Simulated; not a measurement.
`B[SiH]1CC1=C` → `B[SiH](C)C#C`  (isomerisation)

Gas-phase electronic energies from the program, PBE0-D4/def2-TZVP geometries. CBS: MP2 limit from def2 TZ/QZ plus the TZ coupled-cluster correction, frozen cores. Functionals use def2-TZVPP. B3LYP here is the variant with VWN-RPA as its local correlation; programs differ in this.

`B[SiH]1CC1=C`:

```xyz
12

B    -0.316   -1.697   -1.554
Si   -1.013   -0.492   -0.175
C     0.070   -0.233    1.376
C     0.205    0.809    0.350
C     0.869    1.922    0.109
H    -0.965   -2.129   -2.458
H     0.845   -1.978   -1.493
H    -2.441   -0.134   -0.001
H    -0.464    0.036    2.286
H     0.904   -0.911    1.539
H     1.577    2.326    0.830
H     0.729    2.481   -0.810
```

`B[SiH](C)C#C`:

Cartesian coordinates in Å:
```
B -0.243 0.691 1.937
Si 0.475 0.046 0.174
C 0.147 1.208 -1.258
C -0.145 -1.625 -0.254
C -0.584 -2.713 -0.533
H -0.183 1.854 2.216
H -0.688 -0.053 2.760
H 1.951 -0.072 0.391
H 0.616 0.836 -2.171
H 0.548 2.201 -1.040
H -0.925 1.304 -1.442
H -0.968 -3.677 -0.779
```

| level | ΔE (kcal/mol) | difference from CCSD(T)/CBS |
| --- | --- | --- |
| r2SCAN-D4 | -9.0 | 7.3 |
| B3LYP-D4 | -13.2 | 3.1 |
| PBE | -5.4 | 10.9 |
| B3LYP | -13.7 | 2.6 |
| SCS-MP2/def2-TZVPP | -19.2 | -2.9 |
| CCSD/def2-TZVPP | -17.7 | -1.4 |
| SCS-MP2/def2-QZVPP | -19.4 | -3.1 |
| HF/CBS(def2) | -25.4 | -9.1 |
| MP2/CBS(def2) | -17.2 | -0.9 |
| CCSD/CBS(def2) | -17.9 | -1.6 |
| CCSD(T)/CBS | -16.3 | 0 |

Largest T1 diagnostic among the species: 0.016.

In def2-TZVPP, CCSD(T) changes the Hartree–Fock value by +9.3 kcal/mol (the triples alone add +1.7 kcal/mol) and MP2 changes it by +8.3 kcal/mol. From PBE to PBE0 (25 % exact exchange), in def2-TZVPP and without D4, ΔE moves by −2.6 kcal/mol.

CCSD(T)/CBS has its own doubt, a few kJ/mol and more with outer-core shells, so smaller differences from it don't rank the levels.

Wall-clock times of runs on species here (12 atoms): PBE0-D4/def2-TZVPP single point (2 runs), 2.4 to 2.9 s each; B3LYP-D4/def2-TZVPP single point (2 runs), 3.9 to 4.8 s each; r2SCAN-D4/def2-TZVPP single point (2 runs), 4.1 to 4.8 s each; MP2/def2-QZVPP single point (2 runs), 19 to 24 s each; PBE0-D4/def2-TZVP relaxation (2 runs), 25 to 62 s each; CCSD(T)/def2-TZVPP single point (2 runs), 1.7 to 2.3 min each. They ran on 4 threads of Arm Neoverse V1 or Arm Neoverse V2. The hosts were shared with other jobs. The program was a development build.
